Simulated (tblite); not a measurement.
Compound: C5H11NOSi2.
Atom-mapped SMILES: `[N:1]#[C:2][SiH2:3][O:4][SiH2:5][CH2:6][CH:7]1[CH2:8][CH2:9]1` (hydrogens: H10, H11 on Si3; H12, H13 on Si5; H14, H15 on C6; H16 on C7; H17, H18 on C8; H19, H20 on C9)

Computed with GFN2-xTB (tblite), gas phase: L-BFGS steps from a force-field or distance-geometry start until the largest atomic force falls under 0.01 eV/Å.

Step 22: E = -729.1042 eV
```
atom  x, y, z in Å  |  force x, y, z in eV/Å
N1      2.0533    1.5241    2.1309    0.019   0.012  -0.002
C2      2.3470    1.2244    1.0649    0.001   0.033  -0.034
Si3     2.7815    0.6941   -0.6799   -0.006   0.023   0.014
O4      1.6323   -0.3331   -1.1531    0.008   0.015   0.000
Si5     0.7366   -1.6718   -0.8911   -0.022   0.024   0.024
C6     -1.0669   -1.1907   -0.5408   -0.044   0.023   0.031
C7     -1.2494   -0.2098    0.5990    0.038   0.021  -0.018
C8     -2.5583    0.5105    0.7476    0.007  -0.079   0.010
C9     -1.3340    1.2594    0.3198    0.056  -0.010  -0.013
H10     4.0634   -0.0064   -0.6106   -0.002   0.045   0.006
H11     2.6889    1.8251   -1.5957   -0.005  -0.001   0.048
H12     0.9017   -2.4100   -2.1392   -0.029  -0.043  -0.023
H13     1.3151   -2.3522    0.2633    0.021  -0.089   0.041
H14    -1.5255   -0.7764   -1.4415   -0.026  -0.003   0.030
H15    -1.6186   -2.1038   -0.3024   -0.012  -0.014  -0.043
H16    -0.7495   -0.4964    1.5183   -0.010  -0.008  -0.055
H17    -3.3206    0.3167    0.0078   -0.023   0.029  -0.002
H18    -2.9481    0.6801    1.7391   -0.008   0.004   0.014
H19    -0.8775    1.9442    1.0177    0.012   0.005  -0.003
H20    -1.2768    1.5826   -0.7082    0.026   0.016  -0.025
```

Step 23: E = -729.1055 eV
```
atom  x, y, z in Å  |  force x, y, z in eV/Å
N1      2.0550    1.5278    2.1338    0.010   0.019   0.017
C2      2.3447    1.2287    1.0668    0.016   0.031  -0.042
Si3     2.7791    0.6971   -0.6770   -0.003   0.014  -0.020
O4      1.6302   -0.3340   -1.1427    0.016  -0.003   0.001
Si5     0.7373   -1.6768   -0.8905   -0.033   0.038   0.029
C6     -1.0664   -1.1919   -0.5433   -0.060   0.037   0.055
C7     -1.2485   -0.2115    0.5972    0.034   0.036   0.001
C8     -2.5558    0.5124    0.7483    0.005  -0.103   0.006
C9     -1.3296    1.2576    0.3184    0.022   0.004  -0.014
H10     4.0649    0.0016   -0.6138   -0.016   0.047   0.014
H11     2.6846    1.8234   -1.5997   -0.009  -0.007   0.064
H12     0.9032   -2.4093   -2.1428   -0.025  -0.036  -0.008
H13     1.3093   -2.3639    0.2649    0.016  -0.073   0.015
H14    -1.5265   -0.7740   -1.4411   -0.013  -0.006   0.005
H15    -1.6213   -2.1027   -0.3058   -0.015  -0.034  -0.040
H16    -0.7504   -0.4983    1.5166    0.009  -0.019  -0.038
H17    -3.3196    0.3185    0.0106   -0.030   0.034  -0.019
H18    -2.9469    0.6815    1.7404    0.021   0.005  -0.007
H19    -0.8752    1.9441    1.0157    0.031   0.001   0.001
H20    -1.2731    1.5804   -0.7099    0.023   0.016  -0.021
```

Step 24: E = -729.1068 eV
```
atom  x, y, z in Å  |  force x, y, z in eV/Å
N1      2.0571    1.5318    2.1369    0.004   0.022   0.020
C2      2.3422    1.2337    1.0685    0.027   0.031  -0.035
Si3     2.7765    0.7005   -0.6741   -0.003  -0.002  -0.042
O4      1.6283   -0.3350   -1.1329    0.019  -0.025   0.002
Si5     0.7373   -1.6812   -0.8896   -0.034   0.032   0.028
C6     -1.0669   -1.1925   -0.5451   -0.051   0.027   0.051
C7     -1.2469   -0.2125    0.5953    0.018   0.031   0.016
C8     -2.5532    0.5127    0.7491    0.003  -0.079  -0.005
C9     -1.3251    1.2560    0.3169   -0.022   0.018  -0.010
H10     4.0660    0.0109   -0.6171   -0.022   0.044   0.024
H11     2.6811    1.8220   -1.6023   -0.017   0.000   0.066
H12     0.9033   -2.4103   -2.1461   -0.023  -0.015   0.024
H13     1.3038   -2.3768    0.2664    0.005  -0.045  -0.023
H14    -1.5278   -0.7720   -1.4407   -0.003  -0.006  -0.017
H15    -1.6240   -2.1021   -0.3098   -0.019  -0.042  -0.029
H16    -0.7511   -0.5006    1.5143    0.034  -0.028  -0.009
H17    -3.3192    0.3209    0.0131   -0.025   0.032  -0.027
H18    -2.9451    0.6828    1.7416    0.048   0.001  -0.028
H19    -0.8725    1.9441    1.0137    0.043  -0.007   0.001
H20    -1.2690    1.5784   -0.7119    0.017   0.012  -0.008
```

Step 25: E = -729.1080 eV
```
atom  x, y, z in Å  |  force x, y, z in eV/Å
N1      2.0591    1.5357    2.1396    0.004   0.021   0.006
C2      2.3405    1.2387    1.0697    0.031   0.031  -0.016
Si3     2.7741    0.7033   -0.6721   -0.007  -0.016  -0.039
O4      1.6272   -0.3363   -1.1248    0.018  -0.043   0.003
Si5     0.7365   -1.6844   -0.8884   -0.029   0.012   0.022
C6     -1.0682   -1.1926   -0.5459   -0.026   0.002   0.022
C7     -1.2453   -0.2129    0.5940   -0.003   0.009   0.022
C8     -2.5509    0.5114    0.7496    0.000  -0.023  -0.018
C9     -1.3217    1.2550    0.3156   -0.052   0.022  -0.003
H10     4.0665    0.0197   -0.6197   -0.017   0.034   0.032
H11     2.6783    1.8210   -1.6033   -0.026   0.018   0.054
H12     0.9026   -2.4118   -2.1483   -0.024   0.008   0.056
H13     1.2992   -2.3886    0.2672   -0.008  -0.017  -0.056
H14    -1.5290   -0.7705   -1.4406    0.003  -0.004  -0.027
H15    -1.6265   -2.1024   -0.3137   -0.020  -0.035  -0.015
H16    -0.7511   -0.5032    1.5122    0.054  -0.030   0.017
H17    -3.3193    0.3235    0.0146   -0.012   0.023  -0.027
H18    -2.9427    0.6839    1.7421    0.061  -0.003  -0.035
H19    -0.8694    1.9440    1.0120    0.043  -0.016  -0.003
H20    -1.2652    1.5771   -0.7138    0.010   0.007   0.006
```

**Question.** Estimate the geometry and energy of step 26. (The exact step hangs on the optimiser's Hessian estimate; all steps are aligned on step 25, rigid shifts and turns removed.)

**Answer.** E = -729.1091 eV, largest force 0.086 eV/Å
```
atom  x, y, z in Å  |  force x, y, z in eV/Å
N1      2.0611    1.5396    2.1418    0.008   0.019  -0.017
C2      2.3396    1.2441    1.0706    0.029   0.030   0.004
Si3     2.7717    0.7057   -0.6708   -0.014  -0.023  -0.018
O4      1.6265   -0.3384   -1.1168    0.016  -0.054   0.001
Si5     0.7349   -1.6870   -0.8867   -0.024  -0.011   0.011
C6     -1.0701   -1.1926   -0.5461    0.000  -0.027  -0.016
C7     -1.2436   -0.2132    0.5933   -0.021  -0.019   0.019
C8     -2.5488    0.5097    0.7496   -0.004   0.041  -0.028
C9     -1.3193    1.2544    0.3143   -0.056   0.014   0.005
H10     4.0667    0.0287   -0.6213   -0.004   0.020   0.036
H11     2.6745    1.8203   -1.6032   -0.035   0.040   0.035
H12     0.9020   -2.4126   -2.1495   -0.025   0.025   0.078
H13     1.2947   -2.4002    0.2669   -0.016   0.005  -0.077
H14    -1.5298   -0.7691   -1.4409    0.009  -0.003  -0.025
H15    -1.6293   -2.1033   -0.3178   -0.020  -0.016   0.000
H16    -0.7499   -0.5061    1.5105    0.061  -0.022   0.030
H17    -3.3197    0.3264    0.0155    0.003   0.009  -0.022
H18    -2.9392    0.6850    1.7420    0.059  -0.007  -0.028
H19    -0.8655    1.9435    1.0103    0.033  -0.023  -0.008
H20    -1.2615    1.5759   -0.7156    0.002   0.003   0.018
```

The energy changes by -0.0011 eV. The first-order estimate −F·Δx gives -0.0015 eV and the mean of the old and new forces, exact on a quadratic surface, -0.0011 eV. The step makes an angle of 72° with the force vector and moves no atom by more than 0.012 Å.

What follows is the cost of the whole relaxation. On an Intel Xeon at 2.50 GHz with one thread, on a shared host, this took 3.7 s of wall time.
